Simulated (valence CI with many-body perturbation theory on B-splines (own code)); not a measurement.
# Level structure of Lv82+

Computed by valence CI with perturbative core correlation (CI+MBPT): six valence electrons over a frozen Dirac-Fock core [Ar] 3d10, a basis of 9 s, 9 p, 8 d, 6 f, 3 g, 1 h functions for each j, with the one-electron correlation potential Σ1 (screened to all orders), the two-electron term Σ2, the three-electron term Σ3, Breit, model QED; selected single and double excitations, second order for the rest, scaled by the run's own slope (own B-spline code, finite nucleus).

The last digits are not significant, and no measured levels were compared; by estimate large intervals hold to a few tenths of a per cent, small ones and those within an open d or f shell to about a per cent. Among the levels kept, up to 750 cm⁻¹ of a level comes from second order outside the variational space, and about a tenth of that is noise between levels of different J, which matters for small intervals. The start configuration was taken from a lighter ion of the sequence.

Levels 1 to 37 of 37, with energies above the lowest level, (4s^2 4p1/2^2 4p3/2^2) J=2. "Leading %" is the weight of the configuration and term that name the level; weights of strongly mixed levels are sums over their largest components and can fall short, and the name can then belong to a minority configuration. In the jj column 3d3/2^4 stands for four electrons in 3d with j = 3/2. Lifetimes count E1, E2, E3, M1 and M2 decay at the calculated energies, and are blank where another channel may lead or the interval is too uncertain; long ones can be off by a factor of two.

| No. | Configuration | Term | J | E (× 10³ cm⁻¹) | Leading % | Leading jj | Second component | Lifetime |
| --- | --- | --- | --- | --- | --- | --- | --- | --- |
| 1 | 4s2 4p4 | 3P | 2 | 0.00 | 67 | 4s^2 4p1/2^2 4p3/2^2 (100 %) | 33 % 4s2 4p4 1D |  |
| 2 | 4s2 4p4 | 1S | 0 | 135.36 | 66 | 4s^2 4p1/2^2 4p3/2^2 (100 %) | 34 % 4s2 4p4 3P | 74.5 ms |
| 3 | 4s2 4p3 4d | 3D° | 2 | 2544.1 | 33 | 4s^2 4p1/2^2 4p3/2 4d3/2 (100 %) | 19 % 4s2 4p3 4d 3F° | 16.6 ps |
| 4 | 4s2 4p3 4d | 3P° | 0 | 2591.9 | 66 | 4s^2 4p1/2^2 4p3/2 4d3/2 (100 %) | 23 % 4s2 4p3 4d 5D° | 1.63 s |
| 5 | 4s2 4p3 4d | 3D° | 1 | 2607.0 | 36 | 4s^2 4p1/2^2 4p3/2 4d3/2 (100 %) | 27 % 4s2 4p3 4d 3P° | 7.14 ps |
| 6 | 4s2 4p3 4d | 3F° | 3 | 2608.5 | 27 | 4s^2 4p1/2^2 4p3/2 4d3/2 (100 %) | 22 % 4s2 4p3 4d 3G° | 45.7 ps |
| 7 | 4s2 4p3 4d | 3F° | 4 | 4178.0 | 52 | 4s^2 4p1/2^2 4p3/2 4d5/2 (100 %) | 23 % 4s2 4p3 4d 5D° | 23.3 ns |
| 8 | 4s2 4p3 4d | 3D° | 2 | 4257.7 | 34 | 4s^2 4p1/2^2 4p3/2 4d5/2 (100 %) | 22 % 4s2 4p3 4d 1D° | 560 fs |
| 9 | 4s2 4p3 4d | 3D° | 3 | 4403.5 | 48 | 4s^2 4p1/2^2 4p3/2 4d5/2 (99 %) | 15 % 4s2 4p3 4d 1F° | 209 fs |
| 10 | 4s2 4p3 4d | 3D° | 1 | 4465.5 | 31 | 4s^2 4p1/2^2 4p3/2 4d5/2 (100 %) | 29 % 4s2 4p3 4d 1P° | 331 fs |
| 11 | 4s2 4p2 4d2 | 3F | 2 | 5139.2 | 41 | 4s^2 4p1/2^2 4d3/2^2 (100 %) | 20 % 4s2 4p2 4d2 5G | 6.06 ps |
| 12 | 4s2 4p2 4d2 | 3P | 0 | 5286.0 | 59 | 4s^2 4p1/2^2 4d3/2^2 (100 %) | 24 % 4s2 4p2 4d2 5D | 4.88 ps |
| 13 | 4s2 4p2 4d2 | 3F | 3 | 6819.2 | 30 | 4s^2 4p1/2^2 4d3/2 4d5/2 (87 %) | 17 % 4s2 4p2 4d2 5G | 604 fs |
| 14 | 4s2 4p2 4d2 | 1G | 4 | 6838.0 | 19 | 4s^2 4p1/2^2 4d3/2 4d5/2 (73 %) | 16 % 4s2 4p2 4d2 3H | 1.75 ps |
| 15 | 4s2 4p2 4d2 | 3F | 2 | 6885.3 | 21 | 4s^2 4p1/2^2 4d3/2 4d5/2 (90 %) | 15 % 4s2 4p2 4d2 3P | 439 fs |
| 16 | 4s2 4p2 4d2 | 3P | 1 | 6934.4 | 38 | 4s^2 4p1/2^2 4d3/2 4d5/2 (100 %) | 29 % 4s2 4p2 4d2 5D | 348 fs |
| 17 | 4s2 4p3 4f | 3F | 3 | 7037.3 | 29 | 4s^2 4p1/2^2 4p3/2 4f5/2 (87 %) | 17 % 4s2 4p3 4f 3G | 309 fs |
| 18 | 4s2 4p3 4f | 3F | 2 | 7081.1 | 35 | 4s^2 4p1/2^2 4p3/2 4f5/2 (90 %) | 19 % 4s2 4p3 4f 3D | 382 fs |
| 19 | 4s2 4p3 4f | 3D | 1 | 7104.9 | 60 | 4s^2 4p1/2^2 4p3/2 4f5/2 (100 %) | 23 % 4s2 4p3 4f 5F | 471 fs |
| 20 | 4s2 4p3 4f | 3G | 4 | 7182.3 | 22 | 4s^2 4p1/2^2 4p3/2 4f5/2 (71 %) | 15 % 4s2 4p3 4f 3H | 206 fs |
| 21 | 4s2 4p3 4f | 3G | 5 | 7593.8 | 53 | 4s^2 4p1/2^2 4p3/2 4f7/2 (100 %) | 23 % 4s2 4p3 4f 5F | 981 fs |
| 22 | 4s2 4p3 4f | 3F | 3 | 7598.8 | 33 | 4s^2 4p1/2^2 4p3/2 4f7/2 (99 %) | 21 % 4s2 4p3 4f 3D | 1.07 ps |
| 23 | 4s2 4p3 4f | 3F | 4 | 7615.1 | 47 | 4s^2 4p1/2^2 4p3/2 4f7/2 (94 %) | 16 % 4s2 4p3 4f 1G | 1.12 ps |
| 24 | 4s2 4p3 4f | 1D | 2 | 7718.2 | 29 | 4s^2 4p1/2^2 4p3/2 4f7/2 (98 %) | 20 % 4s2 4p3 4f 3F | 1.11 ps |
| 25 | 4s2 4p2 4d2 | 3F | 4 | 8624.0 | 34 | 4s^2 4p1/2^2 4d5/2^2 (98 %) | 12 % 4s2 4p2 4d2 5D | 172 fs |
| 26 | 4s2 4p2 4d2 | 3P | 2 | 8664.4 | 23 | 4s^2 4p1/2^2 4d5/2^2 (99 %) | 16 % 4s2 4p2 4d2 1D | 177 fs |
| 27 | 4s2 4p2 4d2 | 3P | 0 | 8795.9 | 62 | 4s^2 4p1/2^2 4d5/2^2 (99 %) | 20 % 4s2 4p2 4d2 1S | 177 fs |
| 28 | 4s2 4p4 | 3P | 1 | 9402.0 | 100 | 4s^2 4p1/2 4p3/2^3 (100 %) |  | 38.2 ps |
| 29 | 4s2 4p4 | 1D | 2 | 9460.1 | 67 | 4s^2 4p1/2 4p3/2^3 (99 %) | 33 % 4s2 4p4 3P | 19.5 ps |
| 30 | 4s2 4p2 4d 4f | 3H° | 4 | 9515.5 | 42 | 4s^2 4p1/2^2 4d3/2 4f5/2 (100 %) | 23 % 4s2 4p2 4d 4f 5I° | 8.35 ps |
| 31 | 4s2 4p2 4d 4f | 3F° | 2 | 9573.3 | 38 | 4s^2 4p1/2^2 4d3/2 4f5/2 (100 %) | 11 % 4s2 4p2 4d 4f 1D° | 682 fs |
| 32 | 4s2 4p2 4d 4f | 3G° | 3 | 9683.8 | 40 | 4s^2 4p1/2^2 4d3/2 4f5/2 (99 %) | 16 % 4s2 4p2 4d 4f 5H° | 275 fs |
| 33 | 4s2 4p2 4d 4f | 3D° | 1 | 9774.7 | 37 | 4s^2 4p1/2^2 4d3/2 4f5/2 (100 %) | 12 % 4s2 4p2 4d 4f 1P° | 405 fs |
| 34 | 4s2 4p2 4d 4f | 3G° | 4 | 10145 | 24 | 4s^2 4p1/2^2 4d3/2 4f7/2 (99 %) | 9 % 4s2 4p2 4d 4f 1G° | 1.10 ps |
| 35 | 4s2 4p2 4d 4f | 3F° | 3 | 10193 | 25 | 4s^2 4p1/2^2 4d3/2 4f7/2 (99 %) | 11 % 4s2 4p2 4d 4f 3D° | 1.07 ps |
| 36 | 4s2 4p2 4d 4f | 3H° | 5 | 10222 | 28 | 4s^2 4p1/2^2 4d3/2 4f7/2 (98 %) | 14 % 4s2 4p2 4d 4f 3I° | 1.21 ps |
| 37 | 4s2 4p2 4d 4f | 3P° | 2 | 10252 | 25 | 4s^2 4p1/2^2 4d3/2 4f7/2 (100 %) | 11 % 4s2 4p2 4d 4f 3D° | 988 fs |

The ionisation energy to 4s2 4p3 2P°_3/2 of the next ion comes out as 7143.2 eV. All 37 levels together are meant to be complete up to 10631 × 10³ cm⁻¹.

The calculation behind this took 10 min of wall time on one thread of Intel Xeon at 2.3 GHz. The host was shared with other jobs, which can slow a run.
